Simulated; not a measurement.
Species: Fr LXXXI. Configuration: [He] 2s2 2p3. All-electron calculation, non-relativistic Kohn-Sham, PBE, spin-polarised, spherical densities, point nucleus; open shells are filled with parallel spins first (spin-orbit coupling, left out, can overturn this in heavy ions); relativity is left out, which matters for an element this heavy. Program: a radial shooting solver on a logarithmic mesh with Libxc functionals.

Normalised radial functions P(r) = r R(r), r in bohr:

```
   r/bohr * 1s down, o 2s down, + 2p down (the largest magnitude, 6.83, reaches the edge; | marks zero, & curves that meet)
0.0007009                             +o  *
0.0008493                             + o  *
 0.001029                             + o   *
 0.001247                             + o    *
 0.001511                             +  o    *
 0.001816                             +  o      *
   0.0022                             +   o       *
 0.002666                             +    o        *
  0.00323                             +    o          *
 0.003914                             |+    o           *
 0.004743                             |+     o            *
 0.005747                             |+     o              *
 0.006963                             | +     o               *
 0.008437                             |  +    o                 *
  0.01022                             |   +   o                  *
  0.01229                             |    + o                   *
  0.01489                             |     &                   *
  0.01804                             |   o   +               *
  0.02186                             |o        +          *
  0.02649                          o  |           +    *
  0.03209                      o      |            *+
  0.03889                  o          |        *     +
  0.04712               o             |    *          +
  0.05709             o               |  *           +
  0.06917              o              |*            +
  0.08382                o            *          +
   0.1007                   o         *       +
   0.1221                       o     *    +
   0.1479                          o  * +
   0.1792                            o*+
   0.2172                             &
```

1s down: eigenvalue -98342 eV, 0 radial nodes, <r> = 0.0174 bohr, 90 % of the charge inside 0.0308 bohr. 2s down: eigenvalue -23217 eV, 1 radial node at r = 0.0232 bohr, <r> = 0.0710 bohr, 90 % of the charge inside 0.108 bohr. 2p down (empty): eigenvalue -22894 eV, 0 radial nodes, <r> = 0.0597 bohr, 90 % of the charge inside 0.0958 bohr.

The run behind this took 0.05 s of wall time on one thread (processor not recorded).
